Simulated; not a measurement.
All-electron atom: Np3+ in [Hg] 5f4 6p5 7p1 (not the ground configuration). Calculated with a radial shooting solver on a logarithmic mesh with Libxc functionals: scalar-relativistic Kohn-Sham, AM05, spin-polarised, spherical densities, finite nucleus; open shells are filled with parallel spins first (spin-orbit coupling, left out, can overturn this in heavy ions); Fermi nuclear charge, rms radius 5.7436 fm.

Unscreened Slater integrals over Kohn-Sham orbitals (hartree). They are taken over the spin-up orbitals.

| integral | value |
|---|---|
| F0(7p,7p) | 0.23580 |
| F2(7p,7p) | 0.13212 |
| F0(7p,5f) | 0.29835 |
| F2(7p,5f) | 0.067279 |
| G2(7p,5f) | 0.018053 |
| G4(7p,5f) | 0.016667 |
| F0(7p,6p) | 0.28936 |
| F2(7p,6p) | 0.086023 |
| G0(7p,6p) | 0.015451 |
| G2(7p,6p) | 0.022161 |
| F0(7p,6s) | 0.29592 |
| G1(7p,6s) | 0.028326 |
| F0(5f,5f) | 0.69719 |
| F2(5f,5f) | 0.34820 |
| F4(5f,5f) | 0.22694 |
| F6(5f,5f) | 0.16632 |
| F0(5f,6p) | 0.58305 |
| F2(5f,6p) | 0.27013 |
| G2(5f,6p) | 0.18748 |
| G4(5f,6p) | 0.13821 |
| F0(5f,6s) | 0.65719 |
| G3(5f,6s) | 0.21833 |
| F0(6p,6p) | 0.52705 |
| F2(6p,6p) | 0.29011 |
| F0(6p,6s) | 0.57078 |
| G1(6p,6s) | 0.35940 |
| F0(6s,6s) | 0.63405 |

Derived for the open shells (J is the average intra-shell exchange parameter used in DFT+U). 5f: F4/F2 = 0.652, F6/F2 = 0.478, J = (286 F2 + 195 F4 + 250 F6)/6435 = 0.02881 hartree. 6p: J = F2/5 = 0.05802 hartree. 7p: J = F2/5 = 0.02642 hartree.

The calculation behind this took 0.43 s (wall time) on one thread (processor not recorded).
